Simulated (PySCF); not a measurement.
Telling isomers of C6H7N3 apart by NMR

Computed data (PySCF): shieldings: GIAO PBE0/pcSseg-1, structure optimised with GFN2-xTB. A single conformation, in vacuum, non-relativistic Hamiltonian, equivalent nuclei averaged.

δ = σ(ref) − σ, references computed at the same level: TMS for ¹H and ¹³C. Where no couplings were computed, multiplicities follow the n + 1 count of equivalent neighbours, and m marks all less simple cases (inequivalent or close neighbours, rings, F or P nearby). Shifts are as computed. Against solution values, carbons near 30 ppm lie about +3 ppm off and those near 130 ppm about +5 ppm (rms about the fit 2.1 ppm; single classes can miss by 10 ppm). Of 1328 compounds with measured shifts, 309 miss one by over three times the rms of a fit or turn the order of signals round; such compounds aren't used in these exercises. Signals without a measured value on file couldn't be tested in this way; 1H shifts scatter by 0.2 ppm about their fit, and single ones miss by 0.5 ppm.

(1) Tabulate the signals of `c1nncc(C2CC2)n1`, `C=Cc1nncn1C=C` and their relative energies.

(2) What is the quickest way to tell c1nncc(C2CC2)n1 from C=Cc1nncn1C=C?

Results:

(1) 
```tsv
SMILES	carbon types	δC	δH	E rel. (kcal/mol)
c1nncc(C2CC2)n1	1×C 3×CH 2×CH2	169.8, 162.3, 156.8, 17.9, 17.5	9.71 (s, 1H), 9.67 (s, 1H), 1.72 (m, 1H), 1.41 (m, 2H), 1.25 (m, 2H)	0.0
C=Cc1nncn1C=C	1×C 3×CH 2×CH2	154.0, 140.6, 131.9, 130.3, 124.2, 105.1	8.33 (s, 1H), 7.56 (m, 1H), 6.98 (m, 1H), 6.51 (m, 1H), 6.02 (m, 1H), 5.64 (m, 1H), 5.17 (m, 1H)	0.2
```

Energies are electronic energies at PBE0/pcSseg-1 on these geometries, without zero-point or thermal terms, each for the one conformer computed, which needn't be the lowest.

(2) Count the carbon signals: 5 against 6. The first has a three-membered-ring carbon (CH2) at 17.9 ppm, the second a terminal =CH2 carbon at 130.3 ppm. Their most deshielded carbons lie at 169.8 and 154.0 ppm. In the proton spectra the most deshielded non-exchanging signals are 9.71 (s, 1H) and 8.33 (s, 1H).

Run times: of two timed runs behind this (PBE0/pcSseg-1 NMR shielding; inputs of 16 atoms), the shorter took 27 s of wall time and the longer 1.8 min, on one thread of Arm Neoverse V1 (where recorded). Some hosts were shared with other jobs, which can slow a run.
